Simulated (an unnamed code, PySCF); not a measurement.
Isomers of C2H5NSi. Gas-phase values, no solvent. One relaxed conformer stands for each flexible species; it need not be the lowest. Strings in code marks are SMILES.

Quantity: vertical ionisation energy (energy after one electron is removed minus that of the parent at the parent's geometry), in eV. The restricted reference of `C[SiH]=C=N` is unstable towards unrestricted orbitals.

Level 1: PBE-D3(BJ)/def2-TZVP // B3LYP-D3(BJ)/def2-TZVP (PySCF)
Level 2: frozen-core MP2/cc-pVTZ // B3LYP-D3(BJ)/def2-TZVP (unnamed code)
Level 3: minus the HOMO energy of M06-2X/def2-TZVP // B3LYP-D3(BJ)/def2-TZVP (PySCF)
Level 4: minus the HOMO energy of PBE-D3(BJ)/def2-TZVP // B3LYP-D3(BJ)/def2-TZVP (PySCF)

```csv
species,level 1,level 2,level 3,level 4
`CN=C=[SiH2]`,7.50,7.32,6.37,?
`C[SiH]=C=N`,7.66,7.63,6.54,4.77
`C1=[SiH]CN1`,7.50,7.31,6.33,4.60
`NC#C[SiH3]`,?,9.27,7.82,5.43
`C#C[SiH2]N`,?,10.25,?,?
```

### Question
Some entries are withheld; supply them.

### Answer

- `CN=C=[SiH2]`, level 4: 4.63
- `NC#C[SiH3]`, level 1: 8.58
- `C#C[SiH2]N`, level 1: 9.49
- `C#C[SiH2]N`, level 3: 9.05
- `C#C[SiH2]N`, level 4: 6.22
